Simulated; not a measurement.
Which is lower?

The two ends of one reaction step of CH3ClOZn, singlet (PBE0-D4/def2-TZVP).

A:

```
atom    x (Å)    y (Å)    z (Å)
 Zn1  -0.2922   0.9541   1.4015
  O2  -0.6304  -0.3676   0.2845
  C3   0.0928  -0.6836  -0.8746
  H4   0.0867   0.1286  -1.6132
 Cl5  -0.0227   2.4667   2.8092
  H6  -0.3735  -1.5571  -1.3425
  H7   1.1392  -0.9411  -0.6649
```

B:

```
7
angstrom
Zn -0.0405 1.7078 0.1762
O 0.5500 -0.3021 -0.7383
C 0.1538 -1.3536 -0.2982
H 0.6679 2.7754 -0.6669
Cl -1.2764 0.8615 1.7240
H -0.5180 -1.3891 0.5737
H 0.4631 -2.3001 -0.7704
```

Program: an electronic-structure code. Basis: def2-TZVPP. Cores are frozen in the correlated methods. The 3s and 3p shells of Cu and Zn are frozen; filled d shells are correlated. B3LYP uses VWN-RPA correlation.

Which structure is lower at CCSD(T), and by how much? (To be estimated.)

By the calculation: A, by 73.8 kJ/mol (electronic energy, against the other). By their contacts, A is CH₃ClOZn ([CH3][O][Zn][Cl]) and B is CH₃ClOZn ([CH2][O][ZnH][Cl]).

All methods give the same order:

```csv
method,E(B) − E(A) (kJ/mol)
SPW92,92.6
PBE-D4,76.9
BLYP-D4,63.7
r2SCAN-D4,78.4
B97M-V,68.0
PBE0-D4,82.4
B3LYP-D4,69.6
r2SCAN0-D4,82.3
BHLYP-D4,73.5
CAM-B3LYP-D4,75.1
wB97X-V,76.9
wB97M-V,69.2
B2PLYP,76.4
PBE-QIDH,88.6
RPA on PBE,67.5
HF,60.0
MP2,85.7
CCSD,75.6
CCSD(T),73.8
```

The T1 diagnostic stays at or below 0.016.

Labels in which every atom is bracketed show which atoms are joined, not bond orders.

For scale, one of the runs: CCSD(T)/def2-TZVPP, 210 basis functions, launched by `dft run in.yaml --threads 4 --pin off --events-out ev --progress --plain --max-ram 9574MiB`. Hardware: 4 CPU threads of an Arm Neoverse V2, shared host. Wall time 57 s; peak host memory 2.8 GiB.
